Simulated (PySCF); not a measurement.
Gas-phase reaction: 3 Si(OH)3OCH3 + C3H4 (propyne) ⇌ 2 Si(OH)4 + H2SiO + 3 CH3CHO (ethanal)

Computed with PySCF (xtb for GFN2) and rigid-rotor harmonic-oscillator thermochemistry at 1 bar. † marks an energy on the PBE0/def2-TZVP geometry and frequencies; other levels use their own. CCSD(T) freezes the core. 6-31G* has spherical d functions here. All species are closed-shell singlets. B3LYP is the form with VWN-RPA correlation. No R ln 2 is added for the mirror-image form of Si(OH)3OCH3. Si(OH)3OCH3, H2SiO: computed as isolated molecules; such fragments, hydroxides, amides, oligomers or adducts are transient or little studied in the gas. CCSD(T) isn't extrapolated to the basis-set limit. The harmonic model lacks anharmonicity and excited electronic states, which grow with temperature; levels with a mode under 35 cm⁻¹ are left out. Internal rotation in Si(OH)3OCH3, Si(OH)4, CH3CHO (ethanal) is treated as a harmonic vibration of one conformer, which makes the entropy rough. Warning, large T1 diagnostic: H2SiO (CCSD(T)/def2-SVP†).

```json
[
 {"level": "B3LYP/6-31G*", "ΔE electronic, kJ": "378", "ΔH°(298 K), kJ": "344", "ΔS°(298 K), J/K": "300", "ΔG°(2500 K), kJ": "-323"},
 {"level": "B3LYP/def2-TZVP†", "ΔE electronic, kJ": "414", "ΔH°(298 K), kJ": "378", "ΔS°(298 K), J/K": "299", "ΔG°(2500 K), kJ": "-290"},
 {"level": "BLYP/def2-TZVP†", "ΔE electronic, kJ": "353", "ΔH°(298 K), kJ": "317", "ΔS°(298 K), J/K": "299", "ΔG°(2500 K), kJ": "-351"},
 {"level": "CCSD(T)/def2-SVP†", "ΔE electronic, kJ": "387", "ΔH°(298 K), kJ": "351", "ΔS°(298 K), J/K": "299", "ΔG°(2500 K), kJ": "-317"},
 {"level": "GFN2-xTB", "ΔE electronic, kJ": "338", "ΔH°(298 K), kJ": "309", "ΔS°(298 K), J/K": "301", "ΔG°(2500 K), kJ": "-358"},
 {"level": "HF/def2-TZVP†", "ΔE electronic, kJ": "473", "ΔH°(298 K), kJ": "437", "ΔS°(298 K), J/K": "299", "ΔG°(2500 K), kJ": "-231"},
 {"level": "M06-2X/def2-TZVP†", "ΔE electronic, kJ": "530", "ΔH°(298 K), kJ": "494", "ΔS°(298 K), J/K": "299", "ΔG°(2500 K), kJ": "-173"},
 {"level": "PBE/def2-SVP", "ΔE electronic, kJ": "355", "ΔH°(298 K), kJ": "320", "ΔS°(298 K), J/K": "296", "ΔG°(2500 K), kJ": "-341"},
 {"level": "PBE0/def2-TZVP", "ΔE electronic, kJ": "443", "ΔH°(298 K), kJ": "407", "ΔS°(298 K), J/K": "299", "ΔG°(2500 K), kJ": "-261"},
 {"level": "ωB97M-V/def2-TZVP†", "ΔE electronic, kJ": "471", "ΔH°(298 K), kJ": "435", "ΔS°(298 K), J/K": "299", "ΔG°(2500 K), kJ": "-233"}
]
```
ΔH° is lowest at GFN2-xTB and highest at M06-2X/def2-TZVP†. No reference value is set beside these.
